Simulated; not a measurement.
Polarisability of the curium ion Cm4+, [Rn] 5f6, at imaginary frequency. Calculated with a radial shooting solver on a logarithmic mesh with Libxc functionals: non-relativistic Kohn-Sham, LB94 model potential, spin-polarised, spherical densities, point nucleus; open shells are filled with parallel spins first (spin-orbit coupling, left out, can overturn this in heavy ions); relativity is left out, which matters for an element this heavy. Response by self-consistent Sternheimer equations with the Hartree and adiabatic LDA kernel.

w (hartree),alpha1(iw) (bohr^3)
0.00266,6.572
0.0143,6.571
0.0360,6.566
0.0697,6.551
0.118,6.512
0.186,6.425
0.280,6.249
0.413,5.916
0.605,5.334
0.892,4.436
1.35,3.277
2.12,2.088
3.59,1.110
6.94,0.4433
17.5,0.1043

Static values: alpha1 = 6.572 bohr^3 (0.9739 angstrom^3; uncoupled 12.55). C6 = 45.39, triple-dipole C9 = 211.4 atomic units. One-pole (London) frequency 4 C6 / (3 alpha1^2) = 1.401 hartree, against 2.355 for minus the highest occupied eigenvalue.

Timing: the run behind this took 4.4 s (wall time) on one thread (processor not recorded).
